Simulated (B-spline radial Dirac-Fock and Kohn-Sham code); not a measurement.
These are calculated numbers from a B-spline atomic structure program; the model is Dirac-Fock ΔSCF + Breit + QED. Free atoms and ions in their tabulated ground configurations, energies from the vacuum level.

Task: Order these levels by binding energy, lowest first.
A. Sg⁶⁺ 4p3/2
B. Rh⁴⁺ 2p1/2
C. La⁵⁺ 3p1/2
D. No³⁺ 4p1/2
E. Cs³⁺ 3s
F. Zr⁴⁺ 2s

Result: E (1258.4 eV), C (1278.3 eV), A (1768.2 eV), D (1933.7 eV), F (2594.0 eV), B (3216.4 eV).
